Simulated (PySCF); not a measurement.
An equivalent PySCF input for Ra(71+) (radium, charge +71), [Ne] 3s2 3p5, 2P determinant, with scalar relativity by spin-free X2C-1e:

```python
from pyscf import gto, scf, dft, mp, cc
mol = gto.M(atom="Ra 0 0 0", charge=71, spin=1, symmetry="D2h",
            basis=gto.etbs([(0, 17, 23, 2.5), (1, 13, 30, 2.5), (2, 4, 120, 2.7), (3, 4, 180, 2.7)]),
            nucmod="G")
mf = scf.UHF(mol).sfx2c1e()
mf.irrep_nelec = {'Ag': (3, 3), 'B1u': (2, 2), 'B2u': (2, 2), 'B3u': (2, 1)}
mf.kernel()
```

It reaches the same state as the run whose output follows, and the same energy. The run itself started from symmetry-adapted Hartree-Fock orbitals and held the occupation by maximum overlap, so the iterations belong to that start.

```
SCF conv_tol = 1e-09
number electrons alpha = 9  beta = 8
cycle= 1 E= -18873.4238099885  delta_E= -0.00727  |g|= 0.0643  |ddm|= 0.0166
cycle= 2 E= -18873.4238563129  delta_E= -4.63e-05  |g|= 0.00578  |ddm|= 0.00139
cycle= 3 E= -18873.4238566956  delta_E= -3.83e-07  |g|= 2.97e-05  |ddm|= 0.000136
cycle= 4 E= -18873.4238566956  delta_E= -1.46e-11  |g|= 6.39e-07  |ddm|= 4.38e-07
converged SCF energy = -18873.4238566956  <S^2> = 0.75014766  2S+1 = 2.0001477
```

Spin-orbit coupling, absent here, splits the open shell strongly.
